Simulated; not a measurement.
Relaxation of F3H3OSSi (9 atoms, charge 0, multiplicity 1), to a largest force component of 0.03 eV/Å in at most 50 steps.

These are results of RKS PBE0/6-31G*, not measurements.

```xyz
9
Properties=species:S:1:pos:R:3:forces:R:3
Si -0.163 0.169 0.000 -0.15 0.08 0.71
O -0.238 -0.067 1.637 -0.11 0.12 -0.72
H -1.010 0.350 2.044 0.08 0.03 0.00
F 1.329 0.392 -0.457 0.00 -0.01 -0.01
F -0.979 1.495 -0.320 0.00 -0.01 -0.03
F -0.846 -0.981 -0.841 0.02 -0.01 -0.01
S 1.606 -2.540 0.926 -0.10 0.32 0.59
H 0.652 -3.451 1.182 -0.02 -0.02 0.00
H 1.195 -1.723 1.954 0.28 -0.51 -0.53
```

Where does it end, and by what steps?

The run ended unconverged. The force dipped under the threshold on the way, but the program's further checks kept it going. After 49 steps the energy has fallen by 0.096 eV; S7 moved furthest, 1.29 Å.

```
step  energy less start (eV)  largest force component (eV/Å)  accepted
   0                  0.0000                           0.722       yes
   2                  0.1292                           3.779        no
   4                 -0.0701                           0.217       yes
   6                 -0.0726                           0.104       yes
   8                 -0.0742                           0.044       yes
  10                 -0.0757                           0.040       yes
  12                 -0.0755                           0.159        no
  14                 -0.0768                           0.127       yes
  16                 -0.0783                           0.131       yes
  18                 -0.0795                           0.114       yes
  20                 -0.0807                           0.171       yes
  22                 -0.0825                           0.052       yes
  24                 -0.0836                           0.024       yes
  26                 -0.0845                           0.083       yes
  28                 -0.0859                           0.129       yes
  30                 -0.0837                           0.422        no
  32                 -0.0881                           0.118       yes
  34                 -0.0894                           0.063       yes
  36                 -0.0909                           0.086       yes
  38                 -0.0922                           0.058       yes
  40                 -0.0932                           0.049       yes
  42                 -0.0940                           0.118       yes
  44                 -0.0949                           0.056       yes
  46                 -0.0954                           0.068       yes
  48                 -0.0818                           0.873        no
  49                 -0.0958                           0.071       yes
```

```xyz
9
Properties=species:S:1:pos:R:3
Si -0.208 0.322 -0.074
O 0.082 0.088 1.505
H -0.191 0.769 2.131
F 0.797 1.350 -0.733
F -1.674 0.867 -0.325
F -0.034 -1.079 -0.784
S 1.155 -3.344 1.826
H 0.770 -3.279 0.536
H 0.851 -2.050 2.042
```

Run time: 3 min on 2 threads of Intel(R) Xeon(R) Platinum 8259CL CPU @ 2.50GHz (Skylake/Cascade Lake), on a shared host, peak memory 0.26 GiB.
